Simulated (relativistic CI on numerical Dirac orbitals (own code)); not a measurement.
**Level scheme of Th XIX**

Computed by Dirac-Coulomb-Breit CI, orbitals from a KLI potential per configuration, model QED, unscaled Slater integrals (own radial code, finite nucleus).

Configurations in the expansion (outside the closed core [Kr] 4d10 4f14): 5s²5p⁶5d⁴, 5s²5p⁶5d³5f, 5s²5p⁵5d⁵, 5s²5p⁶5d³6s, 5s²5p⁶5d³5g, 5s5p⁶5d⁵, 5s²5p⁶5d³6p, 5s²5p⁶5d²5f6s, 5s²5p⁶5d²6s6p, 5s²5p⁶5d³6d, 5s5p⁶5d⁴5f, 5s²5p⁶5d²6s², 5s²5p⁶5d5f6s², 5s²5p⁶5d5g6s², 5s²5p⁶5d6s²6p, 5p⁶5d⁶, 5p⁵5d⁷. Double excitations out of closed p, d and f shells are left out; levels of such configurations are missing from the list, as are those of other unlisted configurations, and high levels can miss mixing partners.

The lowest level is 5s²5p⁶5d⁴ ³P0, with 56 % of that term; Hund's rules for 5s²5p⁶5d⁴ give ⁵D with J = 0, of which the calculation keeps J, while another term leads.

```tsv
No.	Configuration	Term	J	E (cm⁻¹)	%	Landé g	Lifetime (s)	jj configuration (%)
1	5s²5p⁶5d⁴	³P	0	0	56			5d3/2^4 (97)
2	5s²5p⁶5d⁴	⁵D	1	51448	65	1.499	2.67e-04	5d3/2^3 5d5/2 (97)
3	5s²5p⁶5d⁴	⁵D	2	73465	54	1.299	3.64e-03	5d3/2^3 5d5/2 (80)
4	5s²5p⁶5d⁴	³F	4	74935	30	1.098		5d3/2^3 5d5/2 (96)
5	5s²5p⁶5d⁴	⁵D	3	80878	32	1.198	9.95e-02	5d3/2^3 5d5/2 (85)
6	5s²5p⁶5d⁴	⁵D	0	119818	62		7.80e-05	5d3/2^2 5d5/2^2 (95)
7	5s²5p⁶5d⁴	⁵D	2	124962	35	1.153	1.27e-04	5d3/2^2 5d5/2^2 (84)
8	5s²5p⁶5d⁴	⁵D	4	125662	41	1.159	2.54e-04	5d3/2^2 5d5/2^2 (94)
9	5s²5p⁶5d⁴	⁵D	3	128465	44	1.120	2.37e-04	5d3/2^2 5d5/2^2 (84)
10	5s²5p⁶5d⁴	³H	5	137638	69	1.084	4.41e-04	5d3/2^2 5d5/2^2 (100)
11	5s²5p⁶5d⁴	³P	1	141682	48	1.155	1.81e-04	5d3/2^2 5d5/2^2 (92)
12	5s²5p⁶5d⁴	³H	6	144161	52	1.085	2.92e-01	5d3/2^2 5d5/2^2 (98)
13	5s²5p⁶5d⁴	³F	3	151035	43	1.111	2.96e-04	5d3/2^2 5d5/2^2 (93)
14	5s²5p⁶5d⁴	³G	4	151322	59	1.034	9.77e-04	5d3/2^2 5d5/2^2 (97)
15	5s²5p⁶5d⁴	³D	2	152814	35	1.105	7.11e-04	5d3/2^2 5d5/2^2 (94)
16	5s²5p⁶5d⁴	³F	2	174646	45	1.009	1.20e-04	5d3/2^2 5d5/2^2 (90)
17	5s²5p⁶5d⁴	³F	4	179735	59	1.229	2.58e-04	5d3/2^2 5d5/2^2 (72)
18	5s²5p⁶5d⁴	³F	3	197914	46	1.158	8.01e-05	5d3/2 5d5/2^3 (94)
19	5s²5p⁶5d⁴	¹G	4	199374	32	1.116	1.04e-04	5d3/2 5d5/2^3 (71)
20	5s²5p⁶5d⁴	³P	2	200340	45	1.220	9.17e-04	5d3/2^2 5d5/2^2 (84)
21	5s²5p⁶5d⁴	³D	1	206286	60	0.901	6.08e-05	5d3/2 5d5/2^3 (94)
22	5s²5p⁶5d⁴	³G	5	208415	69	1.146	1.69e-04	5d3/2 5d5/2^3 (100)
23	5s²5p⁶5d⁴	¹I	6	211311	52	1.078	1.88e-04	5d3/2 5d5/2^3 (98)
24	5s²5p⁶5d⁴	³P	0	215808	59		1.46e-04	5d3/2 5d5/2^3 (59)
25	5s²5p⁶5d⁴	³F	2	222689	52	1.041	8.86e-05	5d3/2 5d5/2^3 (85)
26	5s²5p⁶5d⁴	¹F	3	226100	38	1.091	1.25e-04	5d3/2 5d5/2^3 (96)
27	5s²5p⁶5d⁴	¹S	0	246517	69		2.00e-04	5d3/2^2 5d5/2^2 (50)
28	5s²5p⁶5d⁴	³P	1	249861	92	1.442	9.66e-05	5d3/2 5d5/2^3 (97)
29	5s²5p⁶5d⁴	³F	3	250043	67	1.064	1.52e-04	5d3/2 5d5/2^3 (99)
30	5s²5p⁶5d⁴	¹G	4	253985	73	1.042	1.03e-04	5d3/2 5d5/2^3 (92)
31	5s²5p⁶5d⁴	¹D	2	258836	64	1.115	1.23e-04	5d3/2 5d5/2^3 (71)
32	5s²5p⁶5d⁴	³F	4	281455	50	1.162	5.53e-05	5d5/2^4 (93)
33	5s²5p⁶5d⁴	¹D	2	302210	47	1.047	5.35e-05	5d5/2^4 (78)
34	5s²5p⁶5d⁴	¹S	0	348641	59		3.66e-05	5d5/2^4 (81)
35	5s²5p⁵5d⁵	⁷P°	4	774592	35	1.504	8.14e-10	5p3/2^3 5d5/2 (69)
36	5s²5p⁵5d⁵	³P°	2	794937	24	1.355	4.43e-10	5p3/2^3 5d5/2 (88)
37	5s²5p⁵5d⁵	⁵P°	3	810682	32	1.484	4.48e-10	5p3/2^3 5d5/2 (71)
38	5s²5p⁶5d³6s	⁵F	1	811402	60	0.272	1.38e-07	5d3/2^3 6s (92)
39	5s²5p⁶5d³6s	⁵F	2	818171	33	1.056	9.53e-08	5d3/2^3 6s (93)
40	5s²5p⁵5d⁵	⁷P°	4	825795	37	1.365	6.68e-10	5p3/2^3 5d3/2^3 5d5/2^2 (56)
41	5s²5p⁵5d⁵	³D°	1	831346	31	0.639	2.88e-11	5p3/2^3 5d5/2 (59)
42	5s²5p⁵5d⁵	³F°	3	840974	20	1.284	3.81e-10	5p3/2^3 5d3/2^3 5d5/2^2 (78)
43	5s²5p⁵5d⁵	⁵F°	5	844323	37	1.279	5.82e-10	5p3/2^3 5d3/2^3 5d5/2^2 (91)
44	5s²5p⁵5d⁵	⁵G°	6	847083	46	1.232	1.12e-09	5p3/2^3 5d3/2^3 5d5/2^2 (87)
45	5s²5p⁵5d⁵	³F°	2	847108	20	1.149	1.39e-10	5p3/2^3 5d3/2^3 5d5/2^2 (87)
```

Energies count from the lowest computed level; ° marks odd parity; lifetimes are radiative, by E1, M1, E2, M2, E3 decay to levels of this space only; some are left blank where a channel outside the calculation adds to the decay or the decay crosses a small, uncertain gap. Filled j subshells are mostly left out of the jj labels.

The mean weight of the leading LS term, summed over parents, in these 45 levels is 48 %, and that of the leading jj configuration (from the same eigenvectors) 86 %, so jj coupling describes them better and the LS labels are nominal.

At this charge energies of transitions that change n are usually good to better than 1 %, and those within a shell (Δn = 0) to a few per cent. Terms inside the open d or f shell come out 10 to 20 % too wide with unscaled integrals.

LS names give the leading component of a level, which can be under half, so a name can repeat, a term be missing and a line seem to break the LS rules.

Run time: the calculation behind this took 3.8 s (wall time) on one thread of Arm Neoverse N1. The host was shared with other jobs.
